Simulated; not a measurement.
Reactions of `C=CB(N)CF`.

Calculated with an electronic-structure code (gas phase, PBE0-D4/def2-TZVP geometries, no zero-point term in ΔE). CCSD(T)/CBS is the MP2 limit (def2-TZVPP, def2-QZVPP) plus CCSD(T) − MP2 in def2-TZVPP, frozen cores. This one scheme is used for every species. Functionals use def2-TZVPP. B3LYP here is the variant with VWN-RPA as its local correlation; programs differ in this. For Ge outer-core shells are correlated without core-valence functions, which leaves a few kJ/mol of doubt a bond. Scalar relativity is left out up to krypton. Each species was taken in one conformer, which may not be the lowest.

| reaction | B2PLYP (kcal/mol) | ωB97M-V (kcal/mol) | B3LYP-D4 (kcal/mol) |
| --- | --- | --- | --- |
| `C=CB(N)CF` + `N[SiH2]F` → `C=CB(N)[SiH2]F` + `NCF` | 27.8 | 28.7 | 26.6 |
| `C=CB(N)CF` + `CCO` → `C=COCC` + `NBCF` | 7.1 | 7.4 | 6.8 |
| `C=CB(N)CF` + `C=[CH][GeH3]` → `NBCF` + `C=[CH][GeH2][CH]=C` | 2.8 | 2.9 | 3.1 |
| `C=CB(N)CF` + `OB[SiH3]` → `C=CB(N)[SiH3]` + `OBCF` | -3.1 | -3.0 | -3.3 |
| `C=CB(N)CF` + `C#CO` → `C#COC=C` + `NBCF` | 11.5 | 12.2 | 11.3 |

**Question.** Give the CCSD(T)/CBS values in the same order. (An estimate is asked.)

**Answer.** Computed: 28.2, 8.8, 2.2, -3.0, 13.1 kcal/mol.

Largest T1 diagnostic: 0.014, for `OB[SiH3]`.

Wall times of runs on species here (5 to 13 atoms): PBE0-D4/def2-TZVPP single point (14 runs), 0.45 to 4.4 s each; CCSD(T)/def2-TZVPP single point (14 runs), 2.7 s to 18 min each. They ran on 2 to 4 threads of various Arm Neoverse and Intel Xeon processors (where recorded). Some hosts were shared, and the program was a development build.
